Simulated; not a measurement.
Reaction (cleavage of the Al–Si bond): `[AlH2][SiH]1C[SiH2]1` + `N[SiH2]CF` → `FC[SiH2][NH][AlH2]` + `C1[SiH2][SiH2]1`

Program: an electronic-structure code. Geometries: PBE0-D4/def2-TZVP. ΔE: electronic, gas phase. CBS: MP2 limit from def2 TZ/QZ plus the TZ coupled-cluster correction, frozen cores. Functionals use def2-TZVPP. One conformer a species, not always the lowest. Close contacts that the SMILES don't draw, and that count in the energies: Al···F 2.01 Å in `FC[SiH2][NH][AlH2]`.

`[AlH2][SiH]1C[SiH2]1`:

```xyz
11

Al    0.350   -0.284    1.973
Si    1.393   -0.116   -0.182
C     0.278    0.799   -1.420
Si   -1.005   -0.133   -0.420
H     0.604   -1.666    2.707
H    -0.165    1.027    2.702
H     1.528   -1.477   -0.804
H     0.397    0.511   -2.460
H     0.233    1.878   -1.295
H    -1.968    0.751    0.282
H    -1.644   -1.290   -1.083
```

`N[SiH2]CF`:

Z-matrix (Å, degrees):
```
Si
C 1 1.890
N 1 1.717 2 107.5
H 1 1.488 2 109.5 3 117.5
H 1 1.493 2 107.4 3 -125.3
F 2 1.398 1 109.1 3 59.0
H 2 1.095 1 111.5 3 -59.9
H 2 1.095 1 112.2 3 178.6
H 3 1.007 1 120.0 2 165.1
H 3 1.008 1 118.6 2 -53.5
```

`FC[SiH2][NH][AlH2]`:

```xyz
12

F     0.106   -0.771    1.339
C     1.077   -0.930    0.267
Si    0.263   -0.230   -1.325
N    -0.905    0.785   -0.638
Al   -0.967    0.924    1.186
H     1.306   -1.994    0.257
H     1.951   -0.370    0.601
H    -0.275   -1.353   -2.145
H     1.367    0.391   -2.111
H    -1.683    1.081   -1.208
H     0.111    1.864    1.882
H    -2.351    0.604    1.895
```

`C1[SiH2][SiH2]1`:

```xyz
9

C    -0.607    0.780   -0.008
Si   -0.410   -1.010   -0.606
Si    1.074    0.156    0.614
H    -0.595    1.560   -0.767
H    -1.372    0.971    0.741
H    -0.245   -1.198   -2.066
H    -1.316   -2.008    0.010
H     1.201   -0.031    2.079
H     2.271    0.780    0.003
```

(1) Is it downhill or uphill in electronic energy at CCSD(T)/CBS, and by how much? (An estimate is asked.)

(2) What do these levels give: PBE-D4, r2SCAN-D4, CCSD(T)/def2-TZVPP, SCS-MP2/def2-QZVPP, MP2/CBS(def2), CCSD/CBS(def2)? (Best estimate.)

Largest T1 diagnostic among the species: 0.015.

## Answers

(1) The calculation gave: Downhill: ΔE = -19.2 kcal/mol.

(2) Computed: PBE-D4 -11.1, r2SCAN-D4 -17.3, CCSD(T)/def2-TZVPP -19.1, SCS-MP2/def2-QZVPP -22.0, MP2/CBS(def2) -20.3, CCSD/CBS(def2) -20.8 kcal/mol.

In def2-TZVPP, CCSD(T) changes the Hartree–Fock value by +8.1 kcal/mol (the triples alone add +1.6 kcal/mol) and MP2 changes it by +7.1 kcal/mol. From PBE to PBE0 (25 % exact exchange), in def2-TZVPP and without D4, ΔE moves by −2.9 kcal/mol.

Wall-clock times of runs on species here (9 to 12 atoms): PBE-D4/def2-TZVPP single point (4 runs), 2.3 to 7 s each on 2 to 4 threads; PBE0-D4/def2-TZVPP single point (4 runs), 2.9 to 9 s each on 2 to 4 threads; r2SCAN-D4/def2-TZVPP single point (4 runs), 4 to 13 s each on 2 to 4 threads; PBE0-D4/def2-TZVP relaxation (4 runs), 18 to 55 s each on 2 to 4 threads; PBE0-D4/def2-TZVP vibrational analysis (3 runs), 73 s to 6.6 min each on 2 threads; CCSD(T)/def2-TZVPP single point (4 runs), 31 s to 8 min each on 2 to 4 threads. They ran on various AMD EPYC, Arm Neoverse and Intel Xeon processors. The hosts were shared, and the program was a development build.
